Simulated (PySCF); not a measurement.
C9H11, charge +1, singlet, at a GFN2-xTB geometry (a state made from the parent by changing its charge). Base run: MP2/STO-3G (PySCF).

PySCF was given this input:
```python
from pyscf import gto, scf, mp

mol = gto.Mole()
mol.atom = '''
    C    -0.799341    2.700150   -0.409669
    C    -0.416402    1.406593   -0.213409
    C    -1.394587    0.382993    0.027566
    C    -1.011676   -0.923257    0.226004
    C    -1.995283   -2.011708    0.478465
    C     0.362508   -1.224540    0.185788
    C     1.362473   -0.261726   -0.046218
    C     2.791509   -0.677920   -0.070393
    C     0.972568    1.042575   -0.243854
    H    -1.839301    2.990619   -0.389947
    H    -0.076747    3.481736   -0.592043
    H    -2.437872    0.660482    0.049736
    H    -1.909602   -2.781648   -0.286850
    H    -3.013306   -1.634939    0.481918
    H    -1.794262   -2.485810    1.437983
    H     0.666645   -2.251909    0.341661
    H     2.952553   -1.426861   -0.844349
    H     3.448306    0.165519   -0.258977
    H     3.067892   -1.131024    0.880483
    H     1.705079    1.814871   -0.425299
'''
mol.basis = 'sto-3g'
mol.charge = 1
mol.spin = 0
mol.verbose = 4
mol.build()

mf = scf.RHF(mol)
mf.kernel()

pt = mp.MP2(mf)
pt.kernel()
print('E(MP2) = %.10f' % pt.e_tot)
```

Each row names what was changed in the base input (with any setting that the change needs).

| change | ΔE vs base (eV) | SCF-reference <S^2> | SCF cycles |
|---|---|---|---|
| base | 0.00 | 0.000 | 11 |
| reference = unrestricted | 0.00 | 0.000 | 14 |
| charge = 1; multiplicity = 5 | 8.34 | 6.242 | 13 |
| charge = 3; multiplicity = 1 | 31.96 | 0.000 | 11 |
| charge = 1; multiplicity = 3 | 2.56 | 2.245 | 14 |
| charge = 2; multiplicity = 4 | 15.54 | 3.877 | 15 |
| charge = 0; multiplicity = 2 | -3.18 | 1.668 | 14 |
| charge = 2; multiplicity = 2 | 13.11 | 1.131 | 18 |

Open shells are given as the SCF converged; they aren't shown to be the lowest states, and a large step between rows can be another state.

All states are at the same geometry, so the differences are vertical. Another spin state of an ion may lie lower. Anions depend strongly on diffuse functions, and one that lies above the neutral species isn't bound at this level. A row whose <S^2> is well above S(S+1) is a mixture of spin states.
